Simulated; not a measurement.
Task: The mean radii <r> (bohr) of the occupied orbitals of an atom or ion are listed with their occupations. Calculated with a radial shooting solver on a logarithmic mesh with Libxc functionals: scalar-relativistic Kohn-Sham, BLYP, spin-polarised, spherical densities, point nucleus.

| orbital | occ. | <r> |
|---|---|---|
| 1s up | 1 | 0.01527 |
| 1s down | 1 | 0.01527 |
| 2s up | 1 | 0.06426 |
| 2s down | 1 | 0.06426 |
| 2p up | 3 | 0.05881 |
| 2p down | 3 | 0.05881 |
| 3s up | 1 | 0.1657 |
| 3s down | 1 | 0.1657 |
| 3p up | 3 | 0.1683 |
| 3p down | 3 | 0.1683 |
| 3d up | 5 | 0.1526 |
| 3d down | 5 | 0.1526 |
| 4s up | 1 | 0.3619 |
| 4s down | 1 | 0.3619 |
| 4p up | 3 | 0.3864 |
| 4p down | 3 | 0.3862 |
| 4d up | 5 | 0.4025 |
| 4d down | 5 | 0.4019 |
| 4f up | 7 | 0.4068 |
| 4f down | 7 | 0.4053 |
| 5s up | 1 | 0.7385 |
| 5s down | 1 | 0.7367 |
| 5p up | 3 | 0.8048 |
| 5f up | 1 | 1.019 |

Name the element and its charge. Open shells, if any, are filled with parallel spins first.

Result: Z = 85, astatine, charge +19: At19+ in [Kr] 4d10 4f14 5s2 5p3 5f1. The 1s radius gives Z: for a bare nucleus <r> = (2 gamma + 1)/(2Z) with gamma = sqrt(1 - (Z/c)^2), 0.01511 bohr for Z = 85, and screening makes it slightly larger (0.01527 here). The occupations add up to 66, and the charge is Z minus that.

The run behind this took 0.39 s of wall time on one thread (processor not recorded).
